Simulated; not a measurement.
Results of a calculation; reference values are marked as such.
Ac4.25+, 84.75 electrons, occupied as [Xe] 4f14 5d10 6p6 6s(up 0.5, down 0.25) (fractional occupations, a model configuration).

Level of theory: scalar-relativistic Kohn-Sham, r2SCAN, spin-polarised, spherical densities, finite nucleus; meta-GGA in the generalised Kohn-Sham scheme; Fermi nuclear charge, rms radius 5.6697 fm (a radial shooting solver on a logarithmic mesh with Libxc functionals).

Energy parts (hartree):
| part | energy |
|---|---|
| total | -25690.0418 |
| kinetic | 29791.7642 |
| electron-nucleus | -64542.8365 |
| Hartree | 9504.9213 |
| exchange-correlation | -443.8908 |

Orbitals (lengths in bohr, moments of r in powers of bohr; <r^-3> diverges for s and p1/2):
orbital	occ.	eigenvalue (hartree)	<r^-3>	<r^2>
1s up	1	-3937.882	-	0.0002873
1s down	1	-3937.882	-	0.0002873
2s up	1	-729.5146	-	0.004310
2s down	1	-729.5143	-	0.004310
2p up	3	-613.0660	41320	0.003792
2p down	3	-613.0657	41320	0.003792
3s up	1	-183.5769	-	0.02757
3s down	1	-183.5765	-	0.02757
3p up	3	-150.8384	9917	0.02924
3p down	3	-150.8380	9917	0.02924
3d up	5	-120.8390	1131	0.02433
3d down	5	-120.8386	1131	0.02433
4s up	1	-47.05592	-	0.1285
4s down	1	-47.05496	-	0.1285
4p up	3	-36.30569	2556	0.1488
4p down	3	-36.30465	2556	0.1488
4d up	5	-24.91026	263.9	0.1637
4d down	5	-24.90908	263.9	0.1637
4f up	7	-12.67211	57.60	0.1688
4f down	7	-12.67095	57.61	0.1688
5s up	1	-11.30160	-	0.5719
5s down	1	-11.29981	-	0.5719
5p up	3	-8.05822	568.2	0.7251
5p down	3	-8.05643	568.3	0.7245
5d up	5	-4.48035	47.03	1.036
5d down	5	-4.47636	47.12	1.034
6s up	0.5	-2.91786	-	2.728
6s down	0.25	-2.90275	-	2.737
6p up	3	-2.09186	104.0	3.786
6p down	3	-2.08176	102.8	3.808

The highest occupied level is 6p down at -56.647 eV. The electron density at the nucleus is 5.306e+06 e/bohr^3 (large components only). The spin density at the nucleus is 261.2 e/bohr^3 (1s 1.1, 2s 0.5, 3s 0.3, 4s 0.2, 5s 1.3, 6s 257.9).

Timing: the calculation behind this took 0.18 s (wall time) on one thread (processor not recorded).
